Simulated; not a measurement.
`C[SiH2][Zn][F]` + dimethylamine → `C[SiH2]N(C)C` + `[F][ZnH]`  (cleavage of the Si–Zn bond)

Gas-phase electronic energies from the program, PBE0-D4/def2-TZVP geometries. CCSD(T)/CBS adds triple-zeta CCSD(T) − MP2 to the extrapolated MP2 energy (def2 sets, frozen cores). Functionals use def2-TZVPP. B3LYP here is the variant with VWN-RPA as its local correlation; programs differ in this. HSE06 is defined as in plane-wave codes. Scalar relativity is left out up to krypton. One conformer a species, not always the lowest.

```json
{"level": "LDA (SPW92)", "ΔE (kcal/mol)": "-4.0", "difference from CCSD(T)/CBS": "0.8"}
{"level": "revPBE-D4", "ΔE (kcal/mol)": "-3.1", "difference from CCSD(T)/CBS": "1.7"}
{"level": "BLYP-D4", "ΔE (kcal/mol)": "-4.3", "difference from CCSD(T)/CBS": "0.5"}
{"level": "r2SCAN-D4", "ΔE (kcal/mol)": "-4.2", "difference from CCSD(T)/CBS": "0.6"}
{"level": "PBE0-D4", "ΔE (kcal/mol)": "-2.9", "difference from CCSD(T)/CBS": "1.9"}
{"level": "B3LYP-D4", "ΔE (kcal/mol)": "-5.0", "difference from CCSD(T)/CBS": "-0.2"}
{"level": "r2SCANh-D4", "ΔE (kcal/mol)": "-4.4", "difference from CCSD(T)/CBS": "0.4"}
{"level": "r2SCAN0-D4", "ΔE (kcal/mol)": "-4.7", "difference from CCSD(T)/CBS": "0.1"}
{"level": "HSE06-D4", "ΔE (kcal/mol)": "-2.8", "difference from CCSD(T)/CBS": "2.0"}
{"level": "BHLYP-D4", "ΔE (kcal/mol)": "-6.3", "difference from CCSD(T)/CBS": "-1.5"}
{"level": "CAM-B3LYP-D4", "ΔE (kcal/mol)": "-6.3", "difference from CCSD(T)/CBS": "-1.5"}
{"level": "B2PLYP", "ΔE (kcal/mol)": "-4.5", "difference from CCSD(T)/CBS": "0.3"}
{"level": "PBE-QIDH", "ΔE (kcal/mol)": "-4.8", "difference from CCSD(T)/CBS": "0.0"}
{"level": "PBE", "ΔE (kcal/mol)": "0.2", "difference from CCSD(T)/CBS": "5.0"}
{"level": "revPBE", "ΔE (kcal/mol)": "1.7", "difference from CCSD(T)/CBS": "6.5"}
{"level": "BLYP", "ΔE (kcal/mol)": "-0.6", "difference from CCSD(T)/CBS": "4.2"}
{"level": "r2SCAN", "ΔE (kcal/mol)": "-3.7", "difference from CCSD(T)/CBS": "1.1"}
{"level": "PBE0", "ΔE (kcal/mol)": "-1.3", "difference from CCSD(T)/CBS": "3.5"}
{"level": "B3LYP", "ΔE (kcal/mol)": "-2.2", "difference from CCSD(T)/CBS": "2.6"}
{"level": "r2SCANh", "ΔE (kcal/mol)": "-3.8", "difference from CCSD(T)/CBS": "1.0"}
{"level": "r2SCAN0", "ΔE (kcal/mol)": "-4.1", "difference from CCSD(T)/CBS": "0.7"}
{"level": "HSE06", "ΔE (kcal/mol)": "-1.3", "difference from CCSD(T)/CBS": "3.5"}
{"level": "BHLYP", "ΔE (kcal/mol)": "-4.4", "difference from CCSD(T)/CBS": "0.4"}
{"level": "LC-ωPBE", "ΔE (kcal/mol)": "-4.1", "difference from CCSD(T)/CBS": "0.7"}
{"level": "RPA@PBE/def2-TZVPP", "ΔE (kcal/mol)": "-7.2", "difference from CCSD(T)/CBS": "-2.4"}
{"level": "HF/def2-SVP", "ΔE (kcal/mol)": "-3.5", "difference from CCSD(T)/CBS": "1.3"}
{"level": "MP2/def2-SVP", "ΔE (kcal/mol)": "-5.5", "difference from CCSD(T)/CBS": "-0.7"}
{"level": "CCSD/def2-SVP", "ΔE (kcal/mol)": "-3.9", "difference from CCSD(T)/CBS": "0.9"}
{"level": "CCSD(T)/def2-SVP", "ΔE (kcal/mol)": "-4.0", "difference from CCSD(T)/CBS": "0.8"}
{"level": "HF/def2-TZVPP", "ΔE (kcal/mol)": "-5.9", "difference from CCSD(T)/CBS": "-1.1"}
{"level": "MP2/def2-TZVPP", "ΔE (kcal/mol)": "-7.7", "difference from CCSD(T)/CBS": "-2.9"}
{"level": "SCS-MP2/def2-TZVPP", "ΔE (kcal/mol)": "-7.5", "difference from CCSD(T)/CBS": "-2.7"}
{"level": "CCSD/def2-TZVPP", "ΔE (kcal/mol)": "-6.4", "difference from CCSD(T)/CBS": "-1.6"}
{"level": "CCSD(T)/def2-TZVPP", "ΔE (kcal/mol)": "-6.5", "difference from CCSD(T)/CBS": "-1.7"}
{"level": "HF/def2-QZVPP", "ΔE (kcal/mol)": "-6.0", "difference from CCSD(T)/CBS": "-1.2"}
{"level": "MP2/def2-QZVPP", "ΔE (kcal/mol)": "-6.7", "difference from CCSD(T)/CBS": "-1.9"}
{"level": "SCS-MP2/def2-QZVPP", "ΔE (kcal/mol)": "-6.6", "difference from CCSD(T)/CBS": "-1.8"}
{"level": "HF/CBS(def2)", "ΔE (kcal/mol)": "-6.0", "difference from CCSD(T)/CBS": "-1.2"}
{"level": "MP2/CBS(def2)", "ΔE (kcal/mol)": "-6.0", "difference from CCSD(T)/CBS": "-1.2"}
{"level": "CCSD/CBS(def2)", "ΔE (kcal/mol)": "-4.7", "difference from CCSD(T)/CBS": "0.1"}
{"level": "CCSD(T)/CBS", "ΔE (kcal/mol)": "-4.8", "difference from CCSD(T)/CBS": "0"}
```

Largest T1 diagnostic among the species: 0.018.

From PBE to PBE0 (25 % exact exchange), in def2-TZVPP and without D4, ΔE moves by −1.5 kcal/mol. Leaving LDA and LC-ωPBE aside and taking each functional with its dispersion term where it has one, the values, not all of them listed here, spread over 4.7 kcal/mol, from CAM-B3LYP-D4 to PBE-D4. LDA lies −4.2 kcal/mol from PBE without D4. The D4 term adds −2.8 kcal/mol with B3LYP and −1.6 kcal/mol with PBE0; it sums over pairs of atoms, weighted by their polarisabilities, and B3LYP, whose exchange is more repulsive, gets the larger term.

CCSD(T)/CBS has its own doubt, a few kJ/mol, so smaller differences from it don't rank the levels.

Wall-clock times of runs on species here (3 to 16 atoms): LC-wPBE/def2-TZVPP single point (3 runs), 0.9 to 3.2 s each on 2 to 4 threads, plus one NVIDIA H100 GPU for one of the runs; PBE-D4/def2-TZVPP single point (4 runs), 0.86 to 3.3 s each on 2 to 4 threads, plus one NVIDIA H100 GPU for one of the runs; CAM-B3LYP-D4/def2-TZVPP single point (4 runs), 1 to 4.1 s each on 2 to 4 threads, plus one NVIDIA H100 GPU for one of the runs; r2SCAN0-D4/def2-TZVPP single point (4 runs), 1.5 to 3 s each on 2 to 4 threads, plus one NVIDIA H100 GPU for one of the runs; PBE0-D4/def2-TZVP relaxation (4 runs), 4.9 to 17 s each on 2 to 4 threads, plus one NVIDIA H100 GPU for one of the runs; PBE0-D4/def2-TZVP vibrational analysis (4 runs), 9.5 to 93 s each on 2 to 4 threads, plus one NVIDIA H100 GPU for one of the runs. They ran on AMD EPYC 7R13 or AMD EPYC 9R45 (where recorded). Some hosts and some GPUs were shared with other jobs. The program was a development build.
